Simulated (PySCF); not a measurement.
A species of formula C5HF3O3 has this rotational fingerprint, computed with PBE0/def2-SVPD in PySCF (dipole) on a GFN2-xTB geometry, gas phase:

| Quantity | Value |
| --- | --- |
| Rotational constants | A = 2083, B = 814.5, C = 652.1 MHz |
| Dipole components | \|μa\| = 0.68 D, \|μb\| = 2.55 D, \|μc\| = 0.00 D |
| Inertial defect | -88.19 u·Å² |
| κ | -0.77 |

**Question.** Which structure is it? (One computed conformer of each.)
A. `[O:1]=[c:2]1[o:3][cH:4][c:5]([C:6]([F:7])=[C:8]([F:9])[F:10])[o:11]1` with C4–C5–C6–F7 0°
B. `O=C1C=C(C(F)(F)F)C(=O)O1`

**Answer.** B. It is O=C1C=C(C(F)(F)F)C(=O)O1, an asymmetric top, point group Cs. The candidates at the same level (rigid rotor, commonest isotopes):

| SMILES | A (MHz) | B (MHz) | C (MHz) | μa (D) | μb (D) | μc (D) | Δ (u·Å²) | point group | rotor |
| --- | --- | --- | --- | --- | --- | --- | --- | --- | --- |
| O=C1C=C(C(F)(F)F)C(=O)O1 | 2083 | 814.5 | 652.1 | 0.68 | 2.55 | 0.00 | -88.19 | Cs | asymmetric top |
| O=c1occ(C(F)=C(F)F)o1 | 2376 | 700.0 | 540.7 | 1.93 | 2.57 | 0.00 | 0.00 | Cs | asymmetric top |

`O=c1occ(C(F)=C(F)F)o1` has C 17 % too low. In the right answer the mirror of this Cs structure is the ab plane, so μc vanishes by symmetry. No structure here is proved a minimum.

Of two timed runs behind this (TDDFT PBE0/def2-SVPD; inputs of 12 atoms), the shorter took 51 s of wall time and the longer 52 s, on one thread of Arm Neoverse V1 or Arm Neoverse V2. The hosts were shared, so the times are rough.
